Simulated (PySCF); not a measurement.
Compounds:
1. SMILES Fc1ccccc1P[SiH3], C6H8FPSi
2. SMILES COc1c([SiH3])ccp1C, C6H11OPSi
3. SMILES C[C@@H](C=O)C1CCC1, C7H12O
4. `CO[Si@@H]1CC(C(F)F)=C1F`, C5H7F3OSi
5. `C=C1CCC(O)CC1`, C7H12O
6. `C=CC(C)(C=C)OC`, C7H12O

Computed data (PySCF 2.14): structure optimised with GFN2-xTB, NMR shieldings at PBE0/pcSseg-1/GIAO. Relativity neglected, one conformer, rapidly exchanging positions averaged, no solvent.

Chemical shifts δ = σref − σ; ¹H, ¹³C vs TMS, all at this level. Shifts are as computed. Against solution values, carbons near 30 ppm lie about +3 ppm off and those near 130 ppm about +5 ppm. Of 1211 compounds with measured shifts, 218 miss one by over three times the rms of a fit or turn the order of signals round; such compounds aren't used in these exercises. OH and NH positions are gas-phase values without hydrogen bonding to other molecules.

(1) Which show a ¹³C signal above 185 ppm?

(2) Which show a ¹H signal above 9 ppm from a carbon-bound hydrogen?

(3) Which show a ¹H signal between 3 and 4.5 ppm from a carbon-bound hydrogen?

(4) Which give exactly 7 ¹³C signals?

Results:

(1) 2 (200.5: unsaturated ring carbon); 3 (209.2: aldehyde carbonyl carbon).

(2) 3 (9.54: hydrogen on an aldehyde carbonyl carbon).

(3) 2 (4.13: hydrogen on a methyl carbon bonded to O); 4 (4.04: hydrogen on a methyl carbon bonded to O); 5 (3.56: hydrogen on an sp3 CH bonded to O); 6 (3.48: hydrogen on a methyl carbon bonded to O).

(4) 3 (δ 209.2, 60.1, 35.1, 27.1, 25.6, 16.7, 13.1).

Run times: 6 timed runs behind this (PBE0/pcSseg-1 NMR shielding; inputs of 17 to 20 atoms) took 26 s to 2.5 min of wall time each (median 42 s), on one thread of various Arm Neoverse and Intel Xeon processors (where recorded). Some hosts were shared, so the times are rough.
